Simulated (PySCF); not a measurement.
Lowest empty level (eV) of eight molecules of H, C, N, O, S and their like: PBE beside PBE0, computed with PySCF for isolated molecules in the bases named; differences from unrounded values. The eight are the first of their class met in an unordered collection, after screening for sound electronic states; none was chosen by its value. Each molecule has one DFT geometry for both levels.

| molecule | basis | PBE0 |
|---|---|---|
| C2H4OSe, SMILES C1[Se]CO1 | def2-TZVP | -1.13 |
| pent-4-yn-2-one (C5H6O), SMILES C#CCC(=O)C | def2-TZVP | -0.67 |
| 2-methylidene-3H-selenophene (C₅H₆Se), SMILES C=C1CC=C[Se]1 | def2-TZVP | -0.29 |
| C5H6O2, SMILES C1(CC=O)COC=1 | def2-TZVP | -0.96 |
| N-methylbuta-2,3-dien-1-amine (C5H9N), SMILES C=C=CCNC | def2-TZVP | 0.28 |
| 2-ethylidene-1,3-dioxole (C5H6O2), SMILES CC=C1OC=CO1 | def2-TZVP | 0.39 |
| 4-methyl-2H-pyrrole (C5H7N), SMILES CC1=CCN=C1 | def2-TZVP | -0.87 |
| C5H6Se, SMILES C=C=C1CC[Se]1 | def2-TZVP | -0.98 |

Task: Estimate the PBE values and say how PBE differs from PBE0 over the set. (Estimate from the structure and the level; the computed values follow.)

Result: 
```
molecule                                                       PBE  difference
-----------------------------------------------------------  -----  ----------
C2H4OSe, SMILES C1[Se]CO1                                    -2.07       -0.94
pent-4-yn-2-one (C5H6O), SMILES C#CCC(=O)C                   -1.85       -1.18
2-methylidene-3H-selenophene (C₅H₆Se), SMILES C=C1CC=C[Se]1  -1.23       -0.94
C5H6O2, SMILES C1(CC=O)COC=1                                 -2.08       -1.12
N-methylbuta-2,3-dien-1-amine (C5H9N), SMILES C=C=CCNC       -0.74       -1.01
2-ethylidene-1,3-dioxole (C5H6O2), SMILES CC=C1OC=CO1        -0.64       -1.03
4-methyl-2H-pyrrole (C5H7N), SMILES CC1=CCN=C1               -1.84       -0.97
C5H6Se, SMILES C=C=C1CC[Se]1                                 -1.90       -0.91
```
PBE lies below PBE0 in 8 and above it in 0 of the eight; the mean signed difference is -1.01 and the largest -1.18 eV.
